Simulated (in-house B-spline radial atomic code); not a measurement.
# Response and correlation of Bk85+

Closed shell [Ne] 3s2. Computed with an all-electron radial atomic-structure program (B-spline basis): Dirac-Hartree-Fock, relativistic RPA (time-dependent Dirac-Hartree-Fock) for the response and second-order many-body perturbation theory for correlation, no-pair Dirac-Coulomb Hamiltonian, finite nucleus.

Command:
```bash
python run_mb.py task.json out
```
Settings (nuclear radius in fm, box in bohr, cutoff in hartree):
```
basis_form          2
Z                   97
core_configuration  [Ne] 3s2
rms_radius          5.81532
mass_number         247
speed_of_light      137.036
box_radius          1.275
lmax                7
intervals           53
virtual_cutoff      235225.0
```

Time taken, with all properties: 1.1 s on 1 thread of Intel(R) Xeon(R) Platinum 8259CL CPU @ 2.50GHz, on a shared host.

```csv
"multipole (bohr³, bohr⁵, bohr⁷)",uncoupled,coupled RPA
dipole,0.00065694,0.00081568
quadrupole,3.1879e-06,?
octupole,3.7495e-08,3.8091e-08
```

(1) What is the coupled quadrupole polarisability?

(2) Which subshells carry the dipole polarisability?

(3) What does the dipole shielding factor come to?

Dipole polarisability at imaginary frequency:

```
u (Eh)  α(iu) (bohr³)
     0      0.0008157
    16      0.0003742
  39.9       0.000215
  79.8      0.0001165
   120      7.247e-05
   160      5.102e-05
   239      3.181e-05
   319      2.307e-05
   399      1.808e-05
   558      1.244e-05
   798      8.034e-06
  1200      4.539e-06
  1600      2.895e-06
  2390      1.467e-06
  3990      5.805e-07
  7980      1.563e-07
```

(4) What dispersion coefficients follow for two such ions (the dispersion part alone)?

Lowest J = 1 odd-parity excitations:

```
energy (eV)  oscillator strength  leading channel  weight
     240.62               0.0435     3s1/2 → p1/2   0.999
     1685.5                0.911     3s1/2 → p3/2   0.999
     6476.5                0.268     3s1/2 → p1/2     1.0
     7053.2                0.156     3s1/2 → p3/2     1.0
     9217.7                0.069     3s1/2 → p1/2     1.0
     9505.4               0.0586     3s1/2 → p3/2     1.0
      10660               0.0294     3s1/2 → p1/2     1.0
      10824               0.0287     3s1/2 → p3/2     1.0
```

Second-order correlation energy by the highest angular momentum of the excited pair (hartree): s -0.03671, p -0.2995, d -0.2558, f -0.06, g -0.02134, h -0.007981, i -0.003623, k -0.001877.

(5) What is the second-order correlation energy at the partial-wave limit?

Answers

(1) 3.3486e-06 atomic units, +5 % against the uncoupled value.

(2) 3s1/2 99.1 %, 2p3/2 0.6 %, 2p1/2 0.1 %.

(3) The dipole shielding factor is 0.122, against the exact N/Z = 12/97 = 0.124 of the non-relativistic theorem.

(4) C6 = (3/π)∫α(iu)²du = 9.045e-06 hartree·bohr⁶ and C8 = 3.91e-07 hartree·bohr⁸.

(5) The listed waves sum to -0.68683 hartree; extrapolating the increments as (l + 1/2)⁻⁴ gives -0.69067 hartree, -1.57 eV per electron.
